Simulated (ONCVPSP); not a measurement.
# neptunium: variants of one ONCV potential

Base potential:

neptunium (Np), optimised norm-conserving Vanderbilt (ONCV), made with ONCVPSP 4.0.1 (PBE, scalar-relativistic). Core [Xe] 4f14 5d10 6s2, reference 5f4 6p6 6d1 7s1 7p1. Waves: 7s: rc 2.95 bohr, ncon 4, nbas 8, qcut 1.8 1/bohr, 2 projectors, debl 1.8 Ha; 6p+7p: rc 3.45 bohr, ncon 4, nbas 7, qcut 4.3 1/bohr, 2 projectors; 6d: rc 4.00 bohr, ncon 5, nbas 10, qcut 4.4 1/bohr, 2 projectors, debl 0.9 Ha; 5f: rc 1.70 bohr, ncon 3, nbas 8, qcut 11.9 1/bohr, 2 projectors, debl 2.7 Ha. Local part: polynomial inside 1.50 bohr (lpopt 5, dvloc0 3 Ha). Core correction: Teter function, fcfact 5, rcfact 1.

Cutoffs, loose and tight: the cutoffs (Ha) at which the residual kinetic energy of the hardest occupied pseudo-wave falls to 1 and 0.1 mHa per electron. They do not see the model core or the augmentation charge, which bear on the density cutoff. Test errors are all-electron minus pseudo excitation energies from the reference, over the configurations 5f4 6p6 6d1 7s2 7p0; 5f4 6p6 6d1 7s1 7p0; 5f4 6p6 6d1 7s0 7p0; 5f4 6p6 6d0 7s0 7p0. A dash means not determined; rows that change the core or the reference have their own tests.

A true bound ghost makes a file unfit for plane-wave use even where its test errors are small: the radial tests pick states by their node count and pass the ghost by.

| change | outcome | cutoff, loose | cutoff, tight | bound ghosts | GHOST(+) flags above zero | largest test error (meV) |
| --- | --- | --- | --- | --- | --- | --- |
| base | generated | 45 Ha | 52 Ha | s | none | +26 |
| s: qcut 1.1 | generated | 45 Ha | 52 Ha | s | s | +24 |
| s: qcut 1.3 | generated | 45 Ha | 52 Ha | s | s | +24 |
| s: qcut 1.5 | generated | 45 Ha | 52 Ha | s | s | +25 |
| s: qcut 1.7 | generated | 45 Ha | 52 Ha | s | s | +25 |
| s: qcut 1.9 | generated | 45 Ha | 52 Ha | s | s | +26 |
| s: qcut 2.1 | failed: ERROR pspot: first pseudo wave function has node, program will stop | – | – | – | – | – |
| s: qcut 2.2 | failed: ERROR pspot: first pseudo wave function has node, program will stop | – | – | – | – | – |
| s: qcut 2.5 | failed: ERROR pspot: first pseudo wave function has node, program will stop | – | – | – | – | – |
| s: qcut 2.7 | failed: ERROR pspot: first pseudo wave function has node, program will stop | – | – | – | – | – |

Reading the sweep of the qcut of the s channel (base included, trends over the rows without a ghost): Bound ghosts are found at 1.1, 1.3, 1.5, 1.7, 1.8, 1.9 1/bohr. Every judged row has one, so this setting neither creates nor removes them. The generation fails at 2.1, 2.2, 2.5, 2.7 1/bohr.

Timing: 10 timed runs behind this (4 unconverged or failed) lasted 0.86 to 14 s of wall time each (median 13 s), on one thread (processor not recorded).
